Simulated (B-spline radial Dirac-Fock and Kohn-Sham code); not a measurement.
Ionisation of each subshell: Mt⁹⁶⁺

System: meitnerium as Mt⁹⁶⁺, configuration 1s2 2s2 2p6 3s2 3p1 (predicted ground configuration); nuclear rms radius 6.0196 fm (A = 277).

Input file task.json (cfg lists n, l and occupation; rrms is the nuclear radius in fm):

```json
{"items": [{
  "Z": 109,
  "q": 96,
  "cfg": [[1, 0, 2], [2, 0, 2], [2, 1, 6], [3, 0, 2], [3, 1, 1]],
  "A": 277,
  "rrms": 6.0196,
  "do": ["binding"]
}]}
```

Run with: `python xray_run.py task.json out`

Model: multi-electron Dirac-Fock with separately optimised hole states, Breit and Lamb-shift corrections added in first order. Program: a radial finite-basis atomic code. Electron correlation is not included. Energies are counted from the vacuum level.

All terms are in eV, carry their sign (relaxation lowers the binding energy) and add up to the binding energy; ⟨r⟩ is the mean radius of the orbital in the initial state.

```tsv
subshell	−ε (Koopmans)	relaxation	Breit	QED	binding energy	⟨r⟩ (bohr)
K (1s)	189644.4	-41.43	-857.84	-479.37	188265.7	0.010
L1 (2s)	46341.3	-6.44	-113.29	-92.14	46129.4	0.042
L2 (2p1/2)	45418.3	-10.75	-193.27	-18.30	45195.9	0.033
L3 (2p3/2)	35893.6	-5.38	-78.79	-14.98	35794.5	0.045
M1 (3s)	18516.1	-0.55	-29.43	-23.97	18462.1	0.106
M2,3 (3p)	16469.6	-0.49	-28.39	-5.66	16435.1	0.116
```

For the deepest level, K (1s), the Breit terms make up -0.456 % of the binding energy, QED -0.255 % and orbital relaxation -0.022 %.

Spin-orbit splittings: 2p 9401.5 eV.

Going to the tabulated ground configuration of the next ion removes an electron from M2,3 (3p), computed at 16435.1 eV. NIST lists 18200 ± 400 eV as the ionisation energy of this species (theoretical), +1764.95 eV from the computed value. Where a p, d or f shell is open in either ion the computed value averages over both j values and all terms, while the table refers to the lowest levels; that difference holds spin-orbit splitting (largest in heavy or highly charged ions), term energies where several electrons share open shells, and correlation, and it can reach 10 % or more.
